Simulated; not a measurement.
Reactions of C3H7NTe, SMILES `CC=NC[TeH]`.

Computed with an electronic-structure code on PBE0-D4/def2-TZVP structures; ΔE is electronic, products minus reactants. CBS: MP2 limit from def2 TZ/QZ plus the TZ coupled-cluster correction, frozen cores. This one scheme is used for every species. Double bonds are as drawn, so ΔE can hold a change between cis and trans. DFT in def2-TZVPP. def2 core potentials past Kr. For Ge, Te outer-core shells are correlated without core-valence functions, which leaves a few kJ/mol of doubt a bond. Scalar relativity is left out up to krypton. One conformer a species, not always the lowest.

```
                                                     reaction  CCSD(T)/CBS(def2) (eV)
                     `C/C=N\C[TeH]` + H–F → `C/C=N/CF` + H₂Te                       ?
`C/C=N\C[TeH]` + `C[O][GeH3]` → `[GeH3][O]C[TeH]` + `C/C=N/C`                   -0.08
          `C/C=N\C[TeH]` + `B1CS1` → `[TeH]B1CS1` + `C/C=N/C`                   -1.07
                   `C/C=N\C[TeH]` + HCl → `ClC[TeH]` + `CC=N`                    0.18
                      `C/C=N\C[TeH]` + H₂ → `C=NC[TeH]` + CH₄                   -0.57
```

**Question.** Fill in the missing values. (Estimate.)

**Answer.** The program gave: `C/C=N\C[TeH]` + H–F → `C/C=N/CF` + H₂Te: +0.40 eV.

Largest T1 diagnostic: 0.016, for `B1CS1`.

Wall times of runs on species here (2 to 12 atoms): PBE0-D4/def2-TZVPP single point (15 runs), 0.05 to 21 s each; CCSD(T)/def2-TZVPP single point (15 runs), 0.1 s to 15 min each. They ran on 2 to 4 threads of various AMD EPYC, Arm Neoverse and Intel Xeon processors (where recorded). Some hosts were shared, and the program was a development build.
